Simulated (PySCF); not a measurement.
From one molecule to another.

First species: trans-RuCl2(CO)4, C4Cl2O4Ru (singlet state).
Geometry (PBE0-D3(BJ)/def2-SVP, Å), atoms numbered from 1 in this order:
```xyz
11
C4Cl2O4Ru angstrom
Ru     0.008   -0.008    0.003
Cl     0.055   -0.002    2.407
Cl    -0.041   -0.007   -2.401
C      1.965   -0.020   -0.036
O      3.095   -0.027   -0.060
C     -1.949    0.003    0.031
O     -3.079    0.008    0.041
C      0.021    1.949    0.002
O      0.032    3.079    0.000
C     -0.002   -1.966    0.015
O     -0.007   -3.096    0.028
```

Second species: In(THT)H3, C₄H₁₁InS.
SMILES: `[H][In]([H])([H])<-[S]1CCCC1`

Levels: CAM-B3LYP/def2-SVPD for HOMO energy, LUMO energy, HOMO–LUMO gap and static isotropic polarisability; TDDFT CAM-B3LYP/def2-SVPD for lowest singlet excitation; TDA CAM-B3LYP/def2-SVPD for lowest triplet excitation (Tamm–Dancoff). Geometries: PBE0-D3(BJ)/def2-SVP. Each structure is a single optimised conformer of the isolated species (atoms past krypton carry core potentials, spin–orbit coupling is left out); the electronic structure was computed with PySCF and density fitting.

Task: Which has the higher S1 energy?

Result: The second: 5.86 eV against 3.57 eV, a difference of 2.29 eV.

Task: Which of the two has the higher HOMO–LUMO gap, and by how much?

Result: The second: 9.22 eV against 7.18 eV, a difference of 2.04 eV.

Task: Which has the higher static isotropic polarisability?

Result: The first: 121.2 au against 109.4 au, a difference of 11.8 au.

Task: Which of the two has the higher HOMO energy, and by how much?

Result: The second: -8.69 eV against -8.91 eV, a difference of 0.22 eV.

Task: Which of the two has the higher T1 energy, and by how much?

Result: The second: 5.41 eV against 3.11 eV, a difference of 2.30 eV.

Task: Which has the higher LUMO energy?

Result: The second: 0.53 eV against -1.73 eV, a difference of 2.26 eV.

On the first: In wavenumbers S1 is 28800 cm⁻¹ (1 eV = 8065.54 cm⁻¹). S1 lies 3.61 eV below the HOMO–LUMO gap. Atoms past krypton carry effective core potentials; spin–orbit coupling is left out.

On the second: The principal polarisabilities are 97.7, 106.6 and 123.9 au; their mean is the isotropic value. The 10 singlets span 5.86 to 7.36 eV, and their oscillator strengths add up to 0.80. Atoms past krypton carry effective core potentials; spin–orbit coupling is left out.

Timing: of two timed runs behind this (TDDFT CAM-B3LYP/def2-SVPD; inputs of 11 to 17 atoms), the shorter needed 1.9 min of wall time and the longer 9.7 min, on one thread of Arm Neoverse V1 or Intel Xeon at 2.7 GHz. The hosts were shared, so the times are rough.
